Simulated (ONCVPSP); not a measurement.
**LDA (Perdew-Wang 92) ONCV dataset for iodine (I), fully relativistic all-electron reference.**

* Element: iodine (I)
* Generator: ONCVPSP 4.0.1
* Type: optimised norm-conserving Vanderbilt (ONCV)
* Functional: LDA (Perdew-Wang 92)
* Relativity: fully relativistic
* Frozen core: [Kr] 4d10
* Valence charge: 7
* Reference configuration: 5s2 5p3 (charge +2)
* Partial waves: 5s: rc 1.55 bohr, ncon 4, nbas 8, qcut 5.1 1/bohr, 1 projector; 5p: rc 1.55 bohr, ncon 3, nbas 7, qcut 6 1/bohr, 2 projectors, debl 0.7 Ha; d scattering state at 0.17 Ha: rc 1.65 bohr, ncon 4, nbas 7, qcut 6.6 1/bohr, 2 projectors, debl 2.9 Ha
* Local potential: polynomial inside 1.35 bohr (lpopt 5, dvloc0 0 Ha)
* Core correction: polynomial model core, fcfact 0.15

Open shells are filled in proportion to 2j + 1.

All-electron outer shells of the reference configuration (LDA (PZ), scalar-relativistic, ld1.x):

| shell | level (eV) | outermost node (bohr) | outermost maximum (bohr) |
| --- | --- | --- | --- |
| 4p | -147.76 | 0.37 | 0.72 |
| 4d | -70.66 | 0.35 | 0.78 |
| 5s | -36.32 | 0.88 | 1.66 |
| 5p | -24.73 | 0.96 | 1.92 |

Question: Does the generator finish with these settings?

Answer: No. ONCVPSP 4.0.1 stopped with "ERROR pspot: first pseudo wave function has node, program will stop": the optimised pseudo-wave of the first projector has a node, so the radial equation cannot be inverted for a potential. It happened in the s channel.

The ONCVPSP run behind this lasted 0.19 s of wall time on one thread (processor not recorded).
